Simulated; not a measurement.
`CB(C)F` + `CCO` → `CCOB(C)F` + CH₄  (ligand exchange at a B–C bond)

Calculated with an electronic-structure code (gas phase, PBE0-D4/def2-TZVP geometries, no zero-point term in ΔE). CCSD(T)/CBS is the MP2 limit (def2-TZVPP, def2-QZVPP) plus CCSD(T) − MP2 in def2-TZVPP, frozen cores. This one scheme is used for every species. Functionals use def2-TZVPP. One conformer a species, not always the lowest.

(1) Is it downhill or uphill in electronic energy at CCSD(T)/CBS, and by how much? (Best estimate.)

(2) What do these levels give: ωB97M-V, PBE, PBE0, HF/def2-QZVPP, SCS-MP2/def2-QZVPP, MP2/CBS(def2)? (Estimate.)

Largest T1 diagnostic among the species: 0.012.

## Answers

(1) The program gave: Downhill: ΔE = -147.6 kJ/mol.

(2) The program gave: ωB97M-V -147.1, PBE -139.1, PBE0 -140.7, HF/def2-QZVPP -153.6, SCS-MP2/def2-QZVPP -149.9, MP2/CBS(def2) -148.5 kJ/mol.

The D4 term adds −3.5 kJ/mol with B3LYP and −2.2 kJ/mol with PBE0; it sums over pairs of atoms, weighted by their polarisabilities, and B3LYP, whose exchange is more repulsive, gets the larger term.

B3LYP here is the variant with VWN-RPA as its local correlation; programs differ in this.

Wall times of runs on species here: PBE0-D4/def2-TZVP vibrational analysis (3 runs), 1.7 to 63 s each. They ran on 2 to 4 threads of Arm Neoverse V2 (where recorded). Some shared hosts; development build.
